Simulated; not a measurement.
Input:

Input:
```yaml
crystal:
  periodic: [false, false, false]
  atoms:
    - {symbol: Si, position_ang: [-0.35855426, -0.10157508, -0.14483880]}
    - {symbol: O, position_ang: [-0.54971084, -0.17916352, 1.36867792]}
    - {symbol: O, position_ang: [1.04414905, 0.31503848, -0.88421983]}
    - {symbol: H, position_ang: [1.06425394, 0.33505143, -1.84792149]}
basis:
  gaussian:
    orbitals: def2-TZVP
hamiltonian:
  xc: {name: HF}
magnetization: {spin_polarized: true, initial_magnetization: 1}
relax: {f_tol: 0.003, max_steps: 100}
```

Question: Predict the final energy.

Answer: -439.33500 Eh (HF/def2-TZVP). The basis has 105 functions.
